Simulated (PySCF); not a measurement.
Structure elucidation problem

An unknown has the formula C5H12Si. Its calculated NMR data are:

$^{1}$H NMR (600 MHz, computed): δ 4.67 (m, 1H), 4.31 (m, 1H), 2.60 (m, 1H), 1.78 (m, 1H), 1.54 (m, 1H), 1.20 (d, 3H), 1.12 (m, 1H), 1.09 (d, 3H).

$^{13}$C{$^{1}$H} NMR (computed): δ 33.9 (CH), 25.2 (CH), 21.7 (CH3), 16.5 (CH2), 14.1 (CH3).

PySCF calculation with shielding tensors at PBE0/pcSseg-1 (GIAO) and structure optimised with GFN2-xTB; gas phase, relativity neglected, fast rotation and ring inversion assumed for equivalent nuclei, a single conformation.

Scale: $^{1}$H (31.72 ppm), $^{13}$C (186.93 ppm) against TMS (reference shieldings calculated alike).

Task: Propose a structure and justify it.

Result: 
1. Rings plus π bonds: 1 (1 ring in the answer).
2. 5 carbon signals for 5 carbons: no two carbons are equivalent.
3. Carbon types of the structure: 2 × CH, 1 × CH2, 2 × CH3, leaving 2 H on heteroatoms.
4. δC 33.9: sp3 CH in a ring; saturated and bonded to C and H only.
5. δC 25.2: sp3 CH bonded to Si.
6. δC 21.7, 14.1: methyl carbon; saturated and bonded to C and H only.
7. δC 16.5: sp3 CH2 bonded to Si.
8. δH 2.60: hydrogen on an sp3 CH in a ring.
9. δH 1.78: hydrogen on an sp3 CH bonded to Si.
10. δH 1.20, 1.09: hydrogen on a methyl carbon.

These data were computed for `C[C@@H]1C[SiH2][C@@H]1C`.

The data come from this structure; uniqueness wasn't tested.

Shifts are as computed. Against solution values, carbons near 30 ppm lie about +3 ppm off and those near 130 ppm about +5 ppm. Of 1211 compounds with measured shifts, 218 miss one by over three times the rms of a fit or turn the order of signals round; such compounds aren't used in these exercises. No couplings were computed; multiplicities are counted from neighbouring protons, with m where these are inequivalent, close in shift, in a saturated or five-membered ring or joined by F or P, and br s for small geminal =CH2 splittings.

Timing: the PBE0/pcSseg-1 NMR shielding run behind this (18 atoms in its input) took 76 s of wall time on one thread of Intel Xeon at 2.5 GHz, with a peak memory of 0.77 GiB. The host was shared, so the time is rough.
